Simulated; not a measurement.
`OC(F)B([SiH3])Cl` + `CC(Cl)Cl` → `[SiH3]CC(Cl)Cl` + `OC(F)BCl`  (formal exchange of groups at the Si–B bond)

Isolated molecules relaxed with PBE0-D4/def2-TZVP; ΔE leaves out vibrations. CCSD(T)/CBS is the MP2 limit (def2-TZVPP, def2-QZVPP) plus CCSD(T) − MP2 in def2-TZVPP, frozen cores. Functionals use def2-TZVPP. Each species was taken in one conformer, which may not be the lowest.

CCSD(T)/CBS gives -0.04 eV.

Problem. Another level gave -0.04 eV. Which?
A. B2PLYP/def2-TZVPP
B. MP2/def2-TZVPP
C. r2SCAN/def2-TZVPP
D. PBE/def2-TZVPP

Solution. A. B2PLYP -0.04, MP2/def2-TZVPP -0.11, r2SCAN 0.01, PBE 0.06 eV.

Largest T1 diagnostic among the species: 0.014.

From PBE to PBE0 (25 % exact exchange), in def2-TZVPP and without D4, ΔE moves by −0.04 eV.

CCSD(T)/CBS has its own doubt, a few kJ/mol and more with outer-core shells, so smaller differences from it don't rank the levels.

Wall times of runs on species here: CCSD(T)/def2-TZVPP single point (4 runs), 77 s to 6.3 min each. They ran on 2 to 4 threads of Arm Neoverse V1 or Arm Neoverse V2. Shared hosts; development build.
